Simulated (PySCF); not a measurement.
PySCF input (M06-2X/def2-TZVPD):

```python
from pyscf import gto, scf, dft

mol = gto.M(
    atom='''
    Sr   -0.00000000   -0.00000000   -0.40177766
    F     0.00000000    0.00000000    1.69639455
    ''',
    basis='def2-tzvpd',
    ecp='def2-tzvp',
    charge=1,
    spin=0,
    verbose=4,
)

mf = dft.RKS(mol, xc='m062x').density_fit(auxbasis='def2-universal-jkfit')
mf.grids.level = 4
mf.conv_tol = 1e-9
mf.max_cycle = 100
mf.max_memory = 1500
mf.kernel()
if not mf.converged:
    mf = mf.newton()
    mf.kernel(mf.make_rdm1())
mf.analyze()
```

End of the output:

```
Extra cycle  E= -130.347761547232  delta_E= -3.87e-12  |g|= 4.31e-06  |ddm|= 7.47e-06
converged SCF energy = -130.347761547232
**** SCF Summaries ****
Total Energy =                        -130.347761547232210
Nuclear Repulsion Energy =              22.698779802635940
One-electron Energy =                 -232.473593572247694
Two-electron Energy =                   79.427052222379544
Two-electron Coulomb Energy =           94.006911828055706
DFT Exchange-Correlation Energy =      -14.579859605676162
HOMO-LUMO gap [eV] =                     9.134717940573763
**** MO energy ****
MO #1   energy= -25.297734878175   occ= 2
MO #2   energy= -1.92517226844022  occ= 2
MO #3   energy= -1.37138746882766  occ= 2
MO #4   energy= -1.19173740019567  occ= 2
MO #5   energy= -1.19173740019564  occ= 2
MO #6   energy= -1.16349947684461  occ= 2
MO #7   energy= -0.589715329143022 occ= 2
MO #8   energy= -0.582976861880022 occ= 2
MO #9   energy= -0.582976861879983 occ= 2
MO #10  energy= -0.247282166510189 occ= 0
MO #11  energy= -0.176648122616037 occ= 0
MO #12  energy= -0.176648122615959 occ= 0
MO #13  energy= -0.175514736204274 occ= 0
MO #14  energy= -0.175514047037324 occ= 0
MO #15  energy= -0.167995123420035 occ= 0
MO #16  energy= -0.125017495777273 occ= 0
MO #17  energy= -0.125017495777238 occ= 0
MO #18  energy= -0.0748033430876519 occ= 0
MO #19  energy= -0.0655732536491021 occ= 0
MO #20  energy= -0.0377871667263357 occ= 0
MO #21  energy= -0.0377871667263318 occ= 0
MO #22  energy= -0.0357922230361116 occ= 0
MO #23  energy= -0.0357868649781814 occ= 0
MO #24  energy= -0.0286468455071221 occ= 0
MO #25  energy= -0.0137697610930307 occ= 0
MO #26  energy= -0.0137697610928856 occ= 0
MO #27  energy= 0.0505672288907799 occ= 0
MO #28  energy= 0.0596823339571406 occ= 0
MO #29  energy= 0.0723432374065527 occ= 0
MO #30  energy= 0.0723432374066116 occ= 0
MO #31  energy= 0.240822191452281  occ= 0
MO #32  energy= 0.374164623268985  occ= 0
MO #33  energy= 0.374168550868209  occ= 0
MO #34  energy= 0.378049194472005  occ= 0
MO #35  energy= 0.378049194472007  occ= 0
MO #36  energy= 0.387989708182999  occ= 0
MO #37  energy= 0.405414413163819  occ= 0
MO #38  energy= 0.405424982200562  occ= 0
MO #39  energy= 0.512458758249318  occ= 0
MO #40  energy= 0.512458758249325  occ= 0
MO #41  energy= 0.549232467765237  occ= 0
MO #42  energy= 0.671318365712605  occ= 0
MO #43  energy= 0.676224250097997  occ= 0
MO #44  energy= 0.676224250098059  occ= 0
MO #45  energy= 0.737872213505843  occ= 0
MO #46  energy= 0.7378722135059    occ= 0
MO #47  energy= 0.740216869452866  occ= 0
MO #48  energy= 1.03258907142461   occ= 0
MO #49  energy= 1.28992324339693   occ= 0
MO #50  energy= 2.20611091339363   occ= 0
MO #51  energy= 2.20631296480036   occ= 0
MO #52  energy= 2.25055944923997   occ= 0
MO #53  energy= 2.25055944924001   occ= 0
MO #54  energy= 2.26976363203851   occ= 0
MO #55  energy= 3.32931680143091   occ= 0
MO #56  energy= 3.32931680143091   occ= 0
MO #57  energy= 3.52091124302862   occ= 0
MO #58  energy= 3.98450845876378   occ= 0
MO #59  energy= 6.84058269628769   occ= 0
MO #60  energy= 6.84058269628775   occ= 0
MO #61  energy= 6.84321338749257   occ= 0
MO #62  energy= 6.84367983534625   occ= 0
MO #63  energy= 6.85455779537502   occ= 0
MO #64  energy= 6.85455779537503   occ= 0
MO #65  energy= 6.87902541348497   occ= 0
MO #66  energy= 8.38425773422306   occ= 0
MO #67  energy= 8.38458300691446   occ= 0
MO #68  energy= 8.41648648150943   occ= 0
MO #69  energy= 8.41648648150944   occ= 0
MO #70  energy= 8.43124272136411   occ= 0
MO #71  energy= 17.1855456059818   occ= 0
MO #72  energy= 57.0332650323855   occ= 0
MO #73  energy= 69.5239394547115   occ= 0
 ** Mulliken pop on meta-lowdin orthogonal AOs  **
 ** Mulliken pop  **
pop of  0 Sr 4s           1.96853
pop of  0 Sr 5s           0.04136
pop of  0 Sr 6s           0.00538
pop of  0 Sr 7s           0.00049
pop of  0 Sr 8s           0.00420
pop of  0 Sr 9s           0.01881
pop of  0 Sr 4px          0.98363
pop of  0 Sr 4py          1.45040
pop of  0 Sr 4pz          1.45040
pop of  0 Sr 5px          0.53463
pop of  0 Sr 5py          0.32996
pop of  0 Sr 5pz          0.32996
pop of  0 Sr 6px          0.48699
pop of  0 Sr 6py          0.02648
pop of  0 Sr 6pz          0.02648
pop of  0 Sr 7px          0.00175
pop of  0 Sr 7py          0.15594
pop of  0 Sr 7pz          0.15594
pop of  0 Sr 4dxy         0.00325
pop of  0 Sr 4dyz         0.01315
pop of  0 Sr 4dz^2        0.00325
pop of  0 Sr 4dxz         0.00000
pop of  0 Sr 4dx2-y2      0.00000
pop of  0 Sr 5dxy         0.01765
pop of  0 Sr 5dyz         0.05070
pop of  0 Sr 5dz^2        0.01765
pop of  0 Sr 5dxz         0.00000
pop of  0 Sr 5dx2-y2      0.00000
pop of  0 Sr 6dxy         0.00741
pop of  0 Sr 6dyz         0.00947
pop of  0 Sr 6dz^2        0.00741
pop of  0 Sr 6dxz         0.00000
pop of  0 Sr 6dx2-y2      0.00000
pop of  1 F 1s            1.99997
pop of  1 F 2s            1.96753
pop of  1 F 3s            0.02537
pop of  1 F 4s            0.01865
pop of  1 F 5s            0.00688
pop of  1 F 6s            0.00245
pop of  1 F 2px           1.95500
pop of  1 F 2py           1.95500
pop of  1 F 2pz           1.83010
pop of  1 F 3px           0.01667
pop of  1 F 3py           0.01667
pop of  1 F 3pz           0.01089
pop of  1 F 4px           0.00397
pop of  1 F 4py           0.00397
pop of  1 F 4pz           0.01234
pop of  1 F 5px           0.00292
pop of  1 F 5py           0.00292
pop of  1 F 5pz           0.00214
pop of  1 F 3dxy          0.00000
pop of  1 F 3dyz          0.00436
pop of  1 F 3dz^2         0.00259
pop of  1 F 3dxz          0.00436
pop of  1 F 3dx2-y2       0.00000
pop of  1 F 4dxy          0.00000
pop of  1 F 4dyz          0.01015
pop of  1 F 4dz^2         0.00093
pop of  1 F 4dxz          0.01015
pop of  1 F 4dx2-y2       0.00000
pop of  1 F 5dxy          0.00000
pop of  1 F 5dyz          0.01578
pop of  1 F 5dz^2         0.00107
pop of  1 F 5dxz          0.01578
pop of  1 F 5dx2-y2       0.00000
pop of  1 F 4f-3          0.00000
pop of  1 F 4f-2          0.00000
pop of  1 F 4f-1          0.00006
pop of  1 F 4f+0          0.00001
pop of  1 F 4f+1          0.00006
pop of  1 F 4f+2          0.00000
pop of  1 F 4f+3          0.00000
 ** Mulliken atomic charges  **
charge of    0Sr =      1.89873
charge of    1F =     -0.89873

WARN: System has nonzero charge 1; the dipole moment is origin-dependent.
Location of origin: [0. 0. 0.]

Dipole moment(X, Y, Z, Debye): -0.00000,  0.00000, -8.42381
```

This state (charge 1, singlet) is run at the B3LYP-D3(BJ)/def2-TZVP relaxed geometry of the species with charge 0 and multiplicity 2. The Sr populations of single orbitals should not be read as labelled: with the bond along z, px must equal py and dxz must equal dyz, as they do on F but not in the Sr lines.
